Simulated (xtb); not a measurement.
xtb input (GFN1-xTB):

```bash
xtb mol.xyz --gfn 1 --sp --chrg 0 --uhf 2
```
mol.xyz:
```
1

Hf     0.00000000     0.00000000     0.00000000
```

Output:

```
-----------------------------------------------------------
     |                   =====================                   |
     |                           x T B                           |
     |                   =====================                   |
     |                         S. Grimme                         |
     |          Mulliken Center for Theoretical Chemistry        |
     |                    University of Bonn                     |
      -----------------------------------------------------------

   xtb is free software: you can redistribute it and/or modify it under
   the terms of the GNU Lesser General Public License as published by
   the Free Software Foundation, either version 3 of the License, or
   (at your option) any later version.

   xtb is distributed in the hope that it will be useful,
   but WITHOUT ANY WARRANTY; without even the implied warranty of
   MERCHANTABILITY or FITNESS FOR A PARTICULAR PURPOSE.  See the
   GNU Lesser General Public License for more details.

   Cite this work as:
   * C. Bannwarth, E. Caldeweyher, S. Ehlert, A. Hansen, P. Pracht,
     J. Seibert, S. Spicher, S. Grimme, WIREs Comput. Mol. Sci., 2020, 11,
     e01493. DOI: 10.1002/wcms.1493

   for GFN2-xTB:
   * C. Bannwarth, S. Ehlert and S. Grimme., J. Chem. Theory Comput., 2019,
     15, 1652-1671. DOI: 10.1021/acs.jctc.8b01176
   for GFN1-xTB:
   * S. Grimme, C. Bannwarth, P. Shushkov, J. Chem. Theory Comput., 2017,
     13, 1989-2009. DOI: 10.1021/acs.jctc.7b00118
   for GFN0-xTB:
   * P. Pracht, E. Caldeweyher, S. Ehlert, S. Grimme, ChemRxiv, 2019, preprint.
     DOI: 10.26434/chemrxiv.8326202.v1
   for GFN-FF:
   * S. Spicher and S. Grimme, Angew. Chem. Int. Ed., 2020, 59, 15665-15673.
     DOI: 10.1002/anie.202004239

   for ALPB and GBSA implicit solvation:
   * S. Ehlert, M. Stahn, S. Spicher, S. Grimme, J. Chem. Theory Comput.,
     2021, 17, 4250-4261. DOI: 10.1021/acs.jctc.1c00471

   for ddCOSMO and CPCM-X implicit solvation:
   * M. Stahn, S. Ehlert, S. Grimme, J. Phys. Chem. A,
     2023, XX, XXXX-XXXX. DOI: 10.1021/acs.jpca.3c04382

   for DFT-D4:
   * E. Caldeweyher, C. Bannwarth and S. Grimme, J. Chem. Phys., 2017,
     147, 034112. DOI: 10.1063/1.4993215
   * E. Caldeweyher, S. Ehlert, A. Hansen, H. Neugebauer, S. Spicher,
     C. Bannwarth and S. Grimme, J. Chem. Phys., 2019, 150, 154122.
     DOI: 10.1063/1.5090222
   * E. Caldeweyher, J.-M. Mewes, S. Ehlert and S. Grimme, Phys. Chem. Chem. Phys.
     2020, 22, 8499-8512. DOI: 10.1039/D0CP00502A

   for sTDA-xTB:
   * S. Grimme and C. Bannwarth, J. Chem. Phys., 2016, 145, 054103.
     DOI: 10.1063/1.4959605

   in the mass-spec context:
   * V. Asgeirsson, C. Bauer and S. Grimme, Chem. Sci., 2017, 8, 4879.
     DOI: 10.1039/c7sc00601b
   * J. Koopman and S. Grimme, ACS Omega 2019, 4, 12, 15120-15133.
     DOI: 10.1021/acsomega.9b02011

   for metadynamics refer to:
   * S. Grimme, J. Chem. Theory Comput., 2019, 155, 2847-2862
     DOI: 10.1021/acs.jctc.9b00143

   for SPH calculations refer to:
   * S. Spicher and S. Grimme, J. Chem. Theory Comput., 2021, 17, 1701-1714
     DOI: 10.1021/acs.jctc.0c01306

   for ONIOM refer to:
   * C. Plett, A. Katbashev, S. Ehlert, S. Grimme, M. Bursch,
     Phys. Chem. Chem. Phys., 2023, 25, 17860-17868. DOI: 10.1039/D3CP02178E

   for DIPRO refer to:
   * J. Kohn, N. Gildemeister, S. Grimme, D. Fazzi, A. Hansen,
     J. Chem. Phys., 2023, just accepted.

   for PTB refer to:
   * S. Grimme, M. Mueller, A. Hansen, J. Chem. Phys., 2023, 158, 124111.
     DOI: 10.1063/5.0137838

   with help from (in alphabetical order)
   P. Atkinson, C. Bannwarth, F. Bohle, G. Brandenburg, E. Caldeweyher
   M. Checinski, S. Dohm, S. Ehlert, S. Ehrlich, I. Gerasimov, C. Hölzer
   A. Katbashev, J. Kohn, J. Koopman, C. Lavigne, S. Lehtola, F. März, M. Müller,
   F. Musil, H. Neugebauer, J. Pisarek, C. Plett, P. Pracht, F. Pultar,
   J. Seibert, P. Shushkov, S. Spicher, M. Stahn, M. Steiner, T. Strunk,
   J. Stückrath, T. Rose, and J. Unsleber

   ID    Z sym.   atoms
    1   72 Hf     1

           -------------------------------------------------
          |                Calculation Setup                |
           -------------------------------------------------

           -------------------------------------------------
          |                 G F N 1 - x T B                 |
           -------------------------------------------------

        Reference                      10.1021/acs.jctc.7b00118
      * Hamiltonian:
        H0-scaling (s, p, d)           1.850000    2.250000    2.000000
        zeta-weighting                 0.000000
      * Dispersion:
        s8                             2.400000
        a1                             0.630000
        a2                             5.000000
        s9                             0.000000
      * Repulsion:
        kExp                           1.500000
        rExp                           1.000000
      * Coulomb:
        alpha                          2.000000
        third order                    atomic
        anisotropic                    false
      * Halogen bond correction:
        rad-scale                      1.300000
        damping                        0.440000

          ...................................................
          :                      SETUP                      :
          :.................................................:
          :  # basis functions                  10          :
          :  # atomic orbitals                   9          :
          :  # shells                            3          :
          :  # electrons                         4          :
          :  # halogen bonds                     0          :
          :  max. iterations                   250          :
          :  Hamiltonian                  GFN1-xTB          :
          :  restarted?                      false          :
          :  GBSA solvation                  false          :
          :  PC potential                    false          :
          :  electronic temp.          300.0000000     K    :
          :  accuracy                    1.0000000          :
          :  -> integral cutoff          0.2500000E+02      :
          :  -> integral neglect         0.1000000E-07      :
          :  -> SCF convergence          0.1000000E-05 Eh   :
          :  -> wf. convergence          0.2000000E-04 e    :
          :  Broyden damping             0.4000000          :
          :  net charge                          0          :
          :  unpaired electrons                  2          :
          ...................................................

 iter      E             dE          RMSdq      gap      omega  full diag
   1     -0.7581149 -0.758115E+00  0.151E-11    0.00       0.0  T
   2     -0.7581149  0.000000E+00  0.121E-11    0.00       0.0  T
   3     -0.7581149  0.000000E+00  0.933E-12    0.00       0.0  T

   *** convergence criteria satisfied after 3 iterations ***

         #    Occupation            Energy/Eh            Energy/eV
      -------------------------------------------------------------
         1        2.0000           -0.2172114              -5.9106
         2        0.4000           -0.1602476              -4.3606
         3        0.4000           -0.1602476              -4.3606 (HOMO)
         4        0.4000           -0.1602476              -4.3606 (LUMO)
         5        0.4000           -0.1602476              -4.3606
         6        0.4000           -0.1602476              -4.3606
         7                         -0.1034250              -2.8143
         8                         -0.1034250              -2.8143
         9                         -0.1034250              -2.8143
      -------------------------------------------------------------
                  HL-Gap            0.0000000 Eh            0.0000 eV
             Fermi-level           -0.1749977 Eh           -4.7619 eV

 transition dipole moment (au) for excitation:           2           3
     X       Y       Z
   0.0000   0.0000   0.0000  total (au/Debye):    0.000   0.000
 dE (eV)             :    0.000
 oscillator strength :  0.00000E+00

 SCC (total)                   0 d,  0 h,  0 min,  0.002 sec
 SCC setup                      ...        0 min,  0.000 sec (  4.962%)
 Dispersion                     ...        0 min,  0.000 sec (  2.460%)
 classical contributions        ...        0 min,  0.000 sec (  0.357%)
 integral evaluation            ...        0 min,  0.000 sec ( 15.978%)
 iterations                     ...        0 min,  0.001 sec ( 44.266%)
 molecular gradient             ...        0 min,  0.000 sec (  1.636%)
 printout                       ...        0 min,  0.001 sec ( 29.506%)

         :::::::::::::::::::::::::::::::::::::::::::::::::::::
         ::                     SUMMARY                     ::
         :::::::::::::::::::::::::::::::::::::::::::::::::::::
         :: total energy              -0.758114861248 Eh    ::
         :: gradient norm              0.000000000000 Eh/a0 ::
         :: HOMO-LUMO gap              0.000000000000 eV    ::
         ::.................................................::
         :: SCC energy                -0.758114861248 Eh    ::
         :: -> electrostatic           0.000000000000 Eh    ::
         :: repulsion energy           0.000000000000 Eh    ::
         :: dispersion energy          0.000000000000 Eh    ::
         :: halogen bond corr.         0.000000000000 Eh    ::
         :: add. restraining           0.000000000000 Eh    ::
         :: total charge              -0.000000000001 e     ::
         :::::::::::::::::::::::::::::::::::::::::::::::::::::

           -------------------------------------------------
          |                Property Printout                |
           -------------------------------------------------

    * Orbital Energies and Occupations

         #    Occupation            Energy/Eh            Energy/eV
      -------------------------------------------------------------
         1        2.0000           -0.2172114              -5.9106
         2        0.4000           -0.1602476              -4.3606
         3        0.4000           -0.1602476              -4.3606 (HOMO)
         4        0.4000           -0.1602476              -4.3606 (LUMO)
         5        0.4000           -0.1602476              -4.3606
         6        0.4000           -0.1602476              -4.3606
         7                         -0.1034250              -2.8143
         8                         -0.1034250              -2.8143
         9                         -0.1034250              -2.8143
      -------------------------------------------------------------
                  HL-Gap            0.0000000 Eh            0.0000 eV
             Fermi-level           -0.1749977 Eh           -4.7619 eV

  Mulliken/CM5 charges         n(s)   n(p)   n(d)
     1Hf   -0.00000 -0.00000   2.000  0.000  2.000

Wiberg/Mayer (AO) data.
largest (>0.10) Wiberg bond orders for each atom

 ---------------------------------------------------------------------------
     #   Z sym  total        # sym  WBO       # sym  WBO       # sym  WBO
 ---------------------------------------------------------------------------
     1  72 Hf   0.000
 ---------------------------------------------------------------------------

 dipole moment from electron density (au)
     X       Y       Z
   0.0000   0.0000   0.0000  total (Debye):    0.000

           -------------------------------------------------
          | TOTAL ENERGY               -0.758114861248 Eh   |
          | GRADIENT NORM               0.000000000000 Eh/α |
          | HOMO-LUMO GAP               0.000000000000 eV   |
           -------------------------------------------------

------------------------------------------------------------------------
Note: The following floating-point exceptions are signalling: IEEE_DENORMAL
normal termination of xtb
------------------------------------------------------------------------
 total:
 SCF:
```
